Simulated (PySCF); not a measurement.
Static response to an electric field

Species: C₅H₃ClOP₂.
Structure used (GFN2-xTB), in Å, numbered top down from 1:
```
atom  x, y, z in Å
O1     2.9861    0.1897    0.3870
C2     2.1695   -0.5883   -0.0353
C3     0.7215   -0.3626   -0.0860
C4     0.2419    0.8542    0.3957
C5    -1.0695    1.2606    0.4380
Cl6   -1.4065    2.8363    1.0931
P7    -2.5032    0.3999   -0.0873
C8    -1.8273   -1.0826   -0.6639
P9    -0.2091   -1.6847   -0.7583
H10    2.4691   -1.5794   -0.4353
H11    1.0016    1.5327    0.7703
H12   -2.5728   -1.7765   -1.0439
```

Level: B3LYP/def2-SVPD (PySCF), static field, nuclei fixed, core orbitals frozen in the response. The polarisability tensor in these axes (au):

```
x   159.69 -12.77   3.50
y   -12.77 144.25  30.32
z     3.50  30.32  85.39
```

Give the principal values, the mean and the anisotropy Δα = √{½[(α1 − α2)² + (α2 − α3)² + (α1 − α3)²]}.

Principal values 71.79, 148.29 and 169.27 au; mean 129.78 au = 19.23 Å³ = 21.40 × 10⁻⁴⁰ C²·m²/J; Δα = 88.87 au (68 % of the mean).

What is the dipole moment, and where does it point?

(-2.22, -1.63, -0.94) D, 2.91 D in size, pointing from the negative to the positive side. Measured along this direction, the outermost atoms are O1 at the negative end and H12 at the positive end.

How large is μ²/3kT at 350 K beside α?

In Gaussian units μ²/3kT = 58.24 Å³ against 19.23 Å³, a ratio of 3.03; the Debye molar polarisation (4π/3)N_A(α + μ²/3kT) is 195.4 cm³/mol, leaving out the vibrational part.

What depolarisation ratio follows for Rayleigh scattering of linearly polarised light, taking the static tensor?

ρ = 3Δα²/(45ᾱ² + 4Δα²) = 23691.6/(757922 + 31588.8) = 0.03.

Estimate the molar refractivity from the static electronic polarisability.

Lorentz–Lorenz: R = (4π/3)N_A α = 2.5225 cm³/(mol·Å³) × 19.23 Å³ = 48.5 cm³/mol, in the limit of long wavelengths.

In TDDFT the mean static polarisability is Σ f/ω² over all singlet excitations (ω in hartree). How much of it do the 8 lowest give? Their energies (eV) and oscillator strengths: 3.06, 0.0006; 3.55, 0.0585; 3.64, 0.0075; 4.12, 0.0830; 4.18, 0.0012; 4.39, 0.0032; 4.49, 0.0000; 4.92, 0.4323.

They add up to 20.92 au, 16.1 % of the 129.78 au; the largest single term is 13.22 au, from the state at 4.92 eV. Terms in order: 0.05, 3.45, 0.42, 3.61, 0.05, 0.12, 0.00, 13.22 au. Higher excitations give the rest. The strengths listed sum to 0.586.

Find the Langevin capture rate constant for O2+ (31.990 u) meeting this molecule (175.935 u), k = 2.342 × 10⁻⁹ cm³/s × √(α in Å³ / reduced mass in u).

The reduced mass is 27.07 u, so k = 1.97 × 10⁻⁹ cm³/s. The formula leaves out the permanent dipole, which adds to the capture rate.

One conformer (not necessarily the lowest) at the GFN2-xTB geometry, without solvent, vibrations or thermal averaging.

The TDDFT B3LYP/def2-SVPD run behind this (12 atoms in its input) took 36 s on one thread of Intel Xeon Platinum 8488C, with a peak memory of 0.86 GiB. The host was shared, so the time is rough.
